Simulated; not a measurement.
The same path of C2H2SSi (6 atoms, charge 0, multiplicity 1) was run twice with different band settings. Lost on the way: Si4–H6. Made: C1–H6.

Level of theory: RKS PBE/STO-3G.

Relaxed end points:

```xyz
6
Properties=species:S:1:pos:R:3
C 0.206 0.196 -0.776
C 0.450 -1.078 -0.420
S 0.096 -0.457 1.251
Si -1.208 1.120 0.135
H 0.809 -2.056 -0.766
H -0.353 2.273 0.576
```

```xyz
6
Properties=species:S:1:pos:R:3
C 0.019 0.736 -0.325
C 0.351 -0.564 -0.188
S -0.604 -1.238 1.231
Si -1.245 0.840 1.141
H 1.057 -1.196 -0.771
H 0.422 1.421 -1.089
```

Common settings: climbing image yes; spring 5.0 eV/Å²; optimiser quadratic models (default); start path through a guess of the saddle point; force threshold 0.05 eV/Å; iteration limit 60; end points relaxed.

| run | movable images |
| --- | --- |
| 1 | 5 |
| 2 | 1 |

Question: What does each run give, and how far can it be trusted?

Answer: Run 1: converged after 12 iterations, highest image 1.827 eV above the first end. Neighbouring images differ by up to 2.2 eV, so the band resolves the path poorly. A vibrational analysis at the climbing image gives one clearly imaginary mode, 1256i cm⁻¹: a first-order saddle point.
Run 2: converged after 17 iterations, highest image 0.521 eV above the first end. Neighbouring images differ by up to 2.7 eV, so the band resolves the path poorly. The order of the stationary point at the top wasn't checked. A band with more images between the same ends climbed to 1.83 eV, so this one has probably stepped over the top. So few images can step over the top or miss a turn of the path.
The orbitals stay closed-shell, which can raise the energy where a bond breaks towards radicals; this wasn't checked here. Limits of this set-up: minimal basis.

Wall times: PBE/STO-3G relaxation (2 runs, 6 atoms), 19 to 21 s each; PBE/STO-3G vibrational analysis, 39 s; PBE/STO-3G path search (2 runs, 6 atoms), 27 to 81 s each. They ran on one thread of Intel Xeon Platinum 8259CL (Skylake/Cascade Lake). Launch command: `dft run input.yaml --threads 1 --pin off --max-ram 2048MiB --backend cpu --events-out ev --progress --plain --runs-dir out`. This isn't a like-for-like benchmark. The hosts were shared with other jobs. The program was a development build.
